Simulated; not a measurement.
Cartesian coordinates (Å):
```xyz
8

C      1.5338    -0.4282     0.2055
C      0.2503    -0.1857    -0.0309
Si    -1.0749     0.9375    -0.5049
Si    -1.2168    -1.3186    -0.6167
H      1.9432    -1.4364     0.1858
H      2.2404     0.3649     0.4361
H     -1.5314     2.2000     0.1497
H     -2.1231    -0.1515     0.2122
```
Charge +1, spin multiplicity 2.

Level of theory: frozen-core CCSD(T)/cc-pVTZ // PBE0-D4/def2-TZVP run with an electronic-structure code. The geometry is that of the parent before the electron was removed.

- HF energy = -655.57703 Ha (unrestricted reference, spin-contaminated: ⟨S²⟩ = 0.97)
- MP2 correlation energy = -0.49315 Ha

Estimate the CCSD correlation energy, the (T) correction, the total energy and the T1 diagnostic.


```yaml
CCSD correlation energy: -0.54364 Ha
"(T) correction": -0.02970 Ha
CCSD(T) total energy: -656.15038 Ha
T1 diagnostic: 0.039
```
